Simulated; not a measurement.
Exchange energies: the exact (Fock) value of the Kohn-Sham orbitals and density-functional approximations, in hartree. Species: No+ [Rn] 5f14 7s1; Po+ [Hg] 6p3; Cd [Kr] 4d10 5s2; Ba+ [Xe] 6s1; Re [Xe] 4f14 5d5 6s2. All-electron calculation, non-relativistic Kohn-Sham, LDA (Slater exchange, Perdew-Wang correlation), spin-polarised, spherical densities, point nucleus. Program: a radial shooting solver on a logarithmic mesh with Libxc functionals. Every spin shell is full or empty, so the densities are truly spherical. Functionals are evaluated on that one density, not self-consistently.

functional       No+       Po+        Cd       Ba+        Re
exact       -511.515  -372.879  -148.688  -188.882  -309.829
LDA          -494.37   -358.94   -141.44   -180.12   -298.04
B88          -512.01   -373.03   -148.80   -188.93   -310.40
PBEsol       -503.44   -366.23   -145.35   -184.77   -304.47
revPBE       -510.41   -371.83   -148.34   -188.33   -309.40
RPBE         -510.54   -371.95   -148.42   -188.42   -309.51
PW91         -511.93   -372.96   -148.76   -188.88   -310.34
PW86         -509.34   -371.28   -148.51   -188.43   -309.08
OPTX         -522.90   -380.07   -150.52   -191.41   -315.81
SOGGA        -503.41   -366.21   -145.33   -184.75   -304.44
APBE         -512.74   -373.68   -149.24   -189.43   -311.00
TPSS         -509.24   -371.16   -148.35   -188.26   -308.89
SCAN         -511.64   -373.00   -149.00   -189.13   -310.29
r2SCAN       -510.46   -372.12   -148.60   -188.62   -309.56
Tao-Mo       -507.50   -369.70   -147.57   -187.32   -307.57
MVS          -511.79   -373.08   -148.83   -188.96   -310.25

Timing: 5 timed runs behind this took 0.21 to 0.34 s of wall time each (median 0.28 s), on one thread (processor not recorded).
